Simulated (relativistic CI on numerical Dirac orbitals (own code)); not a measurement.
Energy levels of Th LXXV

Computed by Dirac-Coulomb-Breit CI, separate exchange-only KLI orbitals for each configuration, QED by a radiative potential, unscaled Slater integrals (own radial code, finite nucleus).

Configuration list (outside the closed core [Ne]): 3s2.3p4, 3s2.3p3.3d, 3s.3p5, 3p6, 3s.3p4.3d, 3s.3p3.3d2, 3p5.3d, 3s2.3p2.3d.4p, 3s2.3p3.4s, 3s.3p3.3d.4s, 3p5.4s, 3s2.3p3.4p, 3p5.4p, 3s2.3p3.4d, 3s2.3p3.4f, 3s.3p4.4s, 3p4.3d.4p, 3s.3p4.4p, 3s.3p4.4d, 3s.3p4.4f, 3s2.3p3.5s, 3s2.3p2.4s.4p, 3s2.3p3.5p, 3s2.3p3.5d, 3s2.3p3.5f, 3s2.3p3.5g, 3s.3p3.4s2, 3s.3p4.5s, 3s2.3p2.3d2, 3s2.3p.3d3, 3s.3p2.3d3, 3s2.3p.3d2.4s, 3s2.3p.3d2.4p, 3s2.3p.3d2.4d, 3p4.3d2, 3p3.3d3, 3p3.3d2.4s, 3p3.3d2.4p, 3p3.3d2.4d, 3s2.3p2.3d.4s, 3s.3p2.3d2.4s, 3s2.3p.3d.4s2, 3s2.3p.3d.4s.4p, 3s2.3p.3d.4s.4d, 3p4.3d.4s, 3p3.3d.4s2, 3p3.3d.4s.4p, 3p3.3d.4s.4d, 3s2.3p2.4s2, 3s.3p2.3d.4s2, 3s2.3p.4s2.4p, 3s2.3p.4s2.4d, 3s2.3p2.4p2, 3s2.3p.3d.4p2, 3s.3p2.3d.4p2, 3s2.3p.4s.4p2, 3s2.3p.4p3, 3s2.3p.4p2.4d, 3s.3p3.4s.4p, 3s.3p2.3d.4s.4p, 3s.3p2.4s2.4p, 3s.3p2.4s.4p2, 3s.3p2.4s.4p.4d. Double excitations out of closed p, d and f shells are left out; levels of such configurations are missing from the list, as are those of other unlisted configurations, and high levels can miss mixing partners. These lack a partner that the ground configuration has and come out too high: 3s2.3p3.4f, 3s.3p4.4p, 3s.3p4.4d, 3s.3p4.4f, 3s2.3p3.5s.

The lowest level is 3s2.3p4 3P_2, with 67 % of that term; Hund's rules for 3s2.3p4 give 3P with J = 2, in agreement.

| No. | Configuration | Term | J | E (Ry) | % | Landé g |
| --- | --- | --- | --- | --- | --- | --- |
| 1 | 3s2.3p4 | 3P | 2 | 0.0000 | 67 | 1.317 |
| 2 | 3s2.3p4 | 1S | 0 | 1.9043 | 65 |  |
| 3 | 3p3(2P°).3d | 3D° | 2 | 22.2439 | 32 | 1.038 |
| 4 | 3p3(2P°).3d | 3F° | 3 | 23.1085 | 27 | 1.062 |
| 5 | 3p3(2P°).3d | 3D° | 1 | 23.1111 | 35 | 1.073 |
| 6 | 3p3(2P°).3d | 3P° | 0 | 23.1292 | 64 |  |
| 7 | 3p3(2P°).3d | 3F° | 4 | 37.1710 | 51 | 1.236 |
| 8 | 3p3(2D°).3d | 3D° | 2 | 37.9935 | 34 | 1.210 |
| 9 | 3p3(2P°).3d | 3D° | 3 | 39.6721 | 46 | 1.206 |
| 10 | 3p3(4S°).3d | 3D° | 1 | 40.8197 | 32 | 1.060 |
| 11 | 3p2(1S).3d2(3F) | 3F | 2 | 45.4928 | 41 | 0.760 |
| 12 | 3p2(3P).3d2(1S) | 3P | 0 | 47.9801 | 59 |  |
| 13 | 3p2(1S).3d2(3F) | 3F | 3 | 60.9821 | 33 | 1.064 |
| 14 | 3p2(1S).3d2(3P) | 3P | 2 | 62.0244 | 23 | 1.156 |
| 15 | 3p2(1S).3d2(1G) | 1G | 4 | 62.4339 | 26 | 1.041 |
| 16 | 3p2(1S).3d2(3P) | 3P | 1 | 62.5695 | 38 | 1.492 |
| 17 | 3s2.3p4 | 3P | 1 | 67.2101 | 99 | 1.482 |
| 18 | 3s2.3p4 | 1D | 2 | 68.0583 | 67 | 1.139 |
| 19 | 3p2(1S).3d2(3F) | 3F | 4 | 77.2836 | 32 | 1.173 |
| 20 | 3p2(1S).3d2(3P) | 3P | 2 | 78.2270 | 22 | 1.192 |
| 21 | 3p2(3P).3d2(1S) | 3P | 0 | 80.7395 | 62 |  |
| 22 | 3s.3p5 | 3P° | 2 | 85.8382 | 84 | 1.449 |
| 23 | 3s.3p5 | 1P° | 1 | 87.3590 | 27 | 1.174 |
| 24 | 3p3(2D°).3d | 3F° | 2 | 88.4641 | 44 | 1.025 |
| 25 | 3p3(4S°).3d | 5D° | 0 | 88.6218 | 55 |  |
| 26 | 3p3(2D°).3d | 3D° | 1 | 88.9900 | 38 | 1.027 |
| 27 | 3p3(2D°).3d | 3G° | 3 | 89.1964 | 37 | 1.050 |
| 28 | 3p3(2D°).3d | 3G° | 4 | 89.8425 | 50 | 1.031 |
| 29 | 3p3(2P°).3d | 3F° | 2 | 91.2399 | 68 | 0.787 |
| 30 | 3p3(2D°).3d | 3D° | 3 | 92.5919 | 34 | 1.151 |

Energies count from the lowest computed level; ° marks odd parity. Percentages are summed over parent terms; the parents shown are those of the largest component, closed shells are left out there.

The mean weight of the leading LS term, summed over parents, in these 30 levels is 47 %, and that of the leading jj configuration (from the same eigenvectors) 96 %, so jj coupling describes them better and the LS labels are nominal.

At this charge energies of transitions that change n are usually good to better than 1 %, and those within a shell (Δn = 0) to a few per cent.

LS names give the leading component of a level, which can be under half, so a name can repeat, a term be missing and a line seem to break the LS rules.

Time and hardware: the run behind this took 15 s on one thread of Arm Neoverse V1. The host was shared, so the time is rough.
